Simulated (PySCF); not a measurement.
# 29Si chemical shifts

No solvent, non-relativistic, fast rotation and ring inversion assumed for equivalent nuclei, single conformer. Geometry from GFN2-xTB; shielding tensors at PBE0/pcSseg-1 (GIAO); PySCF.

Shieldings were converted by a linear fit to measured shifts: 29Si: δ = 279.94 − 0.822σ (rms 8.9 ppm, 72 shifts, 25.8 ppm with the 6 outliers that the fit left out vs TMS, solution or neat liquid). Occasional misses reach two or three times the rms, and more in compound classes unlike the fitted ones.

(1) Give the 29Si shifts of `C#CCN[Si@H](C)C(F)(F)F`, `N#CCC1=C(C[SiH3])C[SiH2]1`, `CC#CCN[SiH2]C(F)(F)F`, `N[Si@@H]([SiH3])c1ccccc1`.

(2) Order these by 29Si shift, lowest first.
A. CSC[C@@H]([SiH3])[C@H](C)CO
B. FC(F)(F)C[C@H]1C=NC[SiH2]1
C. CC(C)(C)[C@H](S)C[SiH2]O

## Answers

(1) 
```json
{"compound": "C#CCN[Si@H](C)C(F)(F)F", "environment": "silicon bonded to 2 C, N, H", "δ (ppm)": "-26.8"}
{"compound": "[N:1]#[C:2][CH2:3][C:4]1=[C:5]([CH2:6][SiH3:7])[CH2:8][SiH2:9]1", "environment": "Si9: silicon bonded to 2 C, 2 H, in a 4-membered ring", "δ (ppm)": "-48.6"}
{"compound": "[N:1]#[C:2][CH2:3][C:4]1=[C:5]([CH2:6][SiH3:7])[CH2:8][SiH2:9]1", "environment": "Si7: silicon bonded to C, 3 H", "δ (ppm)": "-70.7"}
{"compound": "CC#CCN[SiH2]C(F)(F)F", "environment": "silicon bonded to C, N, 2 H", "δ (ppm)": "-41.4"}
{"compound": "[NH2:1][Si@@H:2]([SiH3:3])[c:4]1[cH:5][cH:6][cH:7][cH:8][cH:9]1", "environment": "Si2: silicon bonded to C, N, Si, H", "δ (ppm)": "-30.9"}
{"compound": "[NH2:1][Si@@H:2]([SiH3:3])[c:4]1[cH:5][cH:6][cH:7][cH:8][cH:9]1", "environment": "Si3: silicon bonded to Si, 3 H", "δ (ppm)": "-101.4"}
```

(2) A (-73.3 ppm, silicon bonded to C, 3 H), B (-33.6 ppm, silicon bonded to 2 C, 2 H, in a 5-membered ring), C (-22.7 ppm, silicon bonded to C, O, 2 H).

Cost: 7 timed runs behind this (PBE0/pcSseg-1 NMR shielding; inputs of 18 to 25 atoms) needed 60 s to 2.8 min of wall time each (median 94 s), on one thread of various Arm Neoverse and Intel Xeon processors (where recorded). Some hosts were shared, so the times are rough.
